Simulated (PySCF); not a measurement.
# A series of derivatives of B1OCCCO1

Parent skeleton `[BH:1]1[O:2][CH2:3][CH2:4][CH2:5][O:6]1`; one hydrogen on atom 3 is replaced by X. Hydrogens on one atom are averaged.

Non-relativistic Hamiltonian, a single conformation, no solvent model. Geometry: PBE0-D3(BJ)/def2-SVP; σ from GIAO-PBE0/pcSseg-1; PySCF.

Referencing at the same level of theory: 11B against BF3·OEt2; H2O for 17O; 13C, 1H against TMS.

Parent (X = H): B1 23.8, O2 130.3, C3 62.4, C4 29.8, C5 62.4, O6 130.3, H(B1) 4.08, H(C3) 3.93, H(C4) 1.68 ppm. Effects are Δδ = δ(X) − δ(H), positive for deshielding.

Q: Give Δδ (ppm) for X = SO3H, isopropenyl, CN, allyl, OCHF2, COCH3, C(S)CH3, CH=NMe.

A: 
| X | SMILES | B1 | O2 | C3 | C4 | C5 | O6 | H(B1) | H(C3) | H(C4) |
| --- | --- | --- | --- | --- | --- | --- | --- | --- | --- | --- |
| SO3H | O=S(=O)(O)[C@H]1CCOBO1 | +0.3 | +9.0 | +25.9 | -0.6 | -0.9 | +4.1 | +0.12 | +0.61 | +0.45 |
| isopropenyl | C=C(C)[C@H]1CCOBO1 | +0.1 | +19.5 | +11.6 | +5.1 | +0.7 | +0.0 | +0.14 | +0.17 | -0.13 |
| CN | N#C[C@H]1CCOBO1 | +0.3 | +3.3 | -3.4 | +3.2 | -3.7 | +3.3 | +0.07 | +0.59 | +0.20 |
| allyl | C=CC[C@@H]1CCOBO1 | -0.2 | +28.1 | +10.9 | +4.1 | +0.3 | +0.2 | +0.03 | -0.38 | -0.15 |
| OCHF2 | FC(F)O[C@@H]1CCOBO1 | +0.2 | +38.4 | +28.3 | +4.4 | -1.6 | +0.1 | +0.08 | +1.36 | +0.19 |
| COCH3 | CC(=O)[C@@H]1CCOBO1 | -0.1 | +8.6 | +15.8 | -1.6 | -2.6 | +5.8 | +0.12 | +0.09 | +0.43 |
| C(S)CH3 | CC(=S)[C@@H]1CCOBO1 | -0.1 | +25.7 | +23.4 | +9.1 | +0.7 | +1.4 | +0.21 | +0.76 | +0.13 |
| CH=NMe | C/N=C\[C@@H]1CCOBO1 | +0.2 | +11.8 | +3.9 | +0.5 | -0.7 | -0.6 | +0.12 | +0.85 | -0.22 |

Q: Which position responds most, and to which substituents?

A: O2: from +3.3 ppm with CN to +38.4 ppm with OCHF2.

Experimental scales use liquid or dissolved standards, which lie at an offset from isolated H2O (liquid H2O: subtract about 36 ppm).

Cost: 9 timed runs behind this (PBE0/pcSseg-1 NMR shielding; inputs of 13 to 20 atoms) needed 8.9 to 87 s of wall time each (median 67 s), on one thread of Arm Neoverse N1 or Arm Neoverse V1 (where recorded). Some hosts were shared with other jobs.
